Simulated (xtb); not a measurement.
C₅H₁₁N₂, SMILES CC(=[N])NC(C)C (connectivity only; charge and spin as stated), charge -1, multiplicity 1. All values are semi-empirical tight-binding results from xtb (GFN2-xTB unless named), good for trends rather than for accurate numbers. Geometry optimised at GFN2-xTB. The spin state was assumed, not searched. The isomer is the one that the SMILES or the coordinates give; other isomers of the formula were not compared. One conformer was computed; it need not be the lowest.

Computed properties:
The orbital gap comes out as 3.50 eV and the zero-point energy is 95.2 kcal/mol. The G − E(el) at 298.15 K (modified RRHO) is 74.6 kcal/mol, the static polarisability (D4 model) is 81.4 bohr³ and the solvation energy, GFN2-xTB/ALPB(water) is -62.6 kcal/mol. The solvation energy, GFN2-xTB/ALPB(toluene) comes out as -47.5 kcal/mol.

Computed IR lines (harmonic; lines under 4 % of the strongest left out, lines within 3 cm⁻¹ merged):
ν (cm⁻¹): 202 (w), 449 (w), 491 (w), 560 (s), 611 (m), 743 (m), 826 (m), 938 (w), 961 (w), 983 (m), 1146 (w), 1186 (w), 1294 (m), 1322 (m), 1345 (w), 1367 (w), 1389 (w), 1892 (vs), 2670 (vs), 2907 (m), 2915 (m), 2958 (m), 2966 (w), 2975 (m), 2979 (s), 2996 (m), 3016 (m), 3286 (m) (against the strongest line: vs over 80 %, s over 45 %, m over 15 %, w over 4 %, vw less)
